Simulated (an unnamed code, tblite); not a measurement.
Cost and result up the ladder for Al7P8H22⁺, a nanocrystal cut from wurtzite AlP (hydrogen-capped) (37 atoms). The state is a singlet with charge 1. Geometry: PBE-D4/def2-SVP.

Cartesian coordinates in Å:
```
Al -0.979 -2.392 -3.647
P 1.103 -3.158 -2.619
P -1.802 -1.004 -1.816
Al -1.339 -1.434 0.495
Al 2.301 -1.416 -1.476
P 1.087 -1.333 0.590
P -2.005 0.444 1.825
Al -1.418 0.716 4.179
Al 2.092 0.065 2.260
P 0.722 -0.468 4.160
Al -0.964 0.987 -2.802
P 1.431 0.555 -2.611
P -1.308 2.754 -1.167
Al -1.188 2.600 1.257
P 1.195 2.244 1.646
H -1.943 -3.569 -4.105
H -0.319 -1.259 -4.599
H 1.004 -4.259 -1.715
H 1.955 -3.736 -3.611
H -3.225 -0.941 -1.959
H -1.874 -2.838 1.024
H 3.887 -1.455 -1.393
H 1.428 -2.623 1.120
H -3.432 0.534 1.747
H -2.467 0.135 5.221
H -0.808 2.217 4.156
H 3.676 0.038 2.381
H 0.665 -1.893 4.249
H 1.451 -0.181 5.356
H -1.448 1.455 -4.239
H 2.018 0.641 -3.910
H 2.080 1.683 -2.012
H -2.677 3.115 -1.386
H -0.710 3.974 -1.619
H -1.789 3.906 1.930
H 1.942 2.678 0.505
H 1.656 3.218 2.584
```

The unnamed code on 2 threads of AMD EPYC 7R13 on a shared host and a share (18 GiB) of an NVIDIA H100 80GB HBM3; xTB runs through tblite. Times are rough, summed over both states, and most runs start from the orbitals of an earlier one. PBE0-D4/def2-TZVP serves as the yardstick here, not as an exact answer. The other state is a triplet.

The xTB rows come from tblite. Single mean-field runs in def2-TZVP are fitted with def2-universal-jkfit. HOMO above LUMO, or a gap near zero within one spin, warns that the state may not be the lowest or that an electron is smeared out.

xTB has no spin-polarisation term.

| level | functions | wall time |
| --- | --- | --- |
| GFN2-xTB | 157 | – |
| GFN1-xTB | 179 | – |
| PBE-D4/def2-TZVP | 687 | 19 s |
| PBE0-D4/def2-TZVP (with forces) | 687 | 30 s |

Q: Estimate what each level gives for the vertical triplet (eV).

A: 
| level | vertical triplet (eV) | difference from PBE0-D4/def2-TZVP (eV) | remarks |
| --- | --- | --- | --- |
| GFN2-xTB | 3.09 | -1.66 | – |
| GFN1-xTB | 3.91 | -0.84 | – |
| PBE-D4/def2-TZVP | 4.08 | -0.66 | gap within one spin near zero (triplet) |
| PBE0-D4/def2-TZVP (with forces) | 4.75 | 0.00 | – |
